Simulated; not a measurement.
Consider the substitution at a C–C bond: `C=C(C)CS` + `[CH3][Al]([OH])[F]` → `C[O][Al]([CH3])[F]` + `C=CCS`.

Computed with an electronic-structure code on PBE0-D4/def2-TZVP structures; ΔE is electronic, products minus reactants. CCSD(T)/CBS adds triple-zeta CCSD(T) − MP2 to the extrapolated MP2 energy (def2 sets, frozen cores). DFT in def2-TZVPP. B3LYP here is the variant with VWN-RPA as its local correlation; programs differ in this. One conformer a species, not always the lowest.

Question: Is it downhill or uphill in electronic energy at CCSD(T)/CBS, and by how much? (Best estimate.)

Answer: Computed: Uphill: ΔE = +0.85 eV.

Question: What do these levels give: PBE-D4, PBE0-D4, ωB97X-V, ωB97M-V, B2PLYP, PBE, r2SCAN, PBE0, B3LYP, SCS-MP2/def2-TZVPP, HF/def2-QZVPP, CCSD/CBS(def2)? (Estimate.)

Answer: the program gave: PBE-D4 0.81, PBE0-D4 0.82, ωB97X-V 0.77, ωB97M-V 0.81, B2PLYP 0.76, PBE 0.77, r2SCAN 0.81, PBE0 0.79, B3LYP 0.69, SCS-MP2/def2-TZVPP 0.82, HF/def2-QZVPP 0.62, CCSD/CBS(def2) 0.82 eV.

Largest T1 diagnostic among the species: 0.012.

In def2-TZVPP, CCSD(T) changes the Hartree–Fock value by +0.20 eV (the triples alone add +0.03 eV) and MP2 changes it by +0.29 eV. The D4 term adds +0.06 eV with B3LYP and +0.03 eV with PBE0; it sums over pairs of atoms, weighted by their polarisabilities, and B3LYP, whose exchange is more repulsive, gets the larger term.

Wall-clock times of runs on species here (8 to 13 atoms): PBE-D4/def2-TZVPP single point (4 runs), 1.6 to 2.7 s each; B97M-V/def2-TZVPP single point (3 runs), 4.9 to 6.5 s each; MP2/def2-QZVPP single point (4 runs), 9.5 to 24 s each; PBE0-D4/def2-TZVP vibrational analysis (3 runs), 60 s to 1.7 min each. They ran on 2 to 4 threads of Arm Neoverse V2 (where recorded). Some hosts were shared, and the program was a development build.
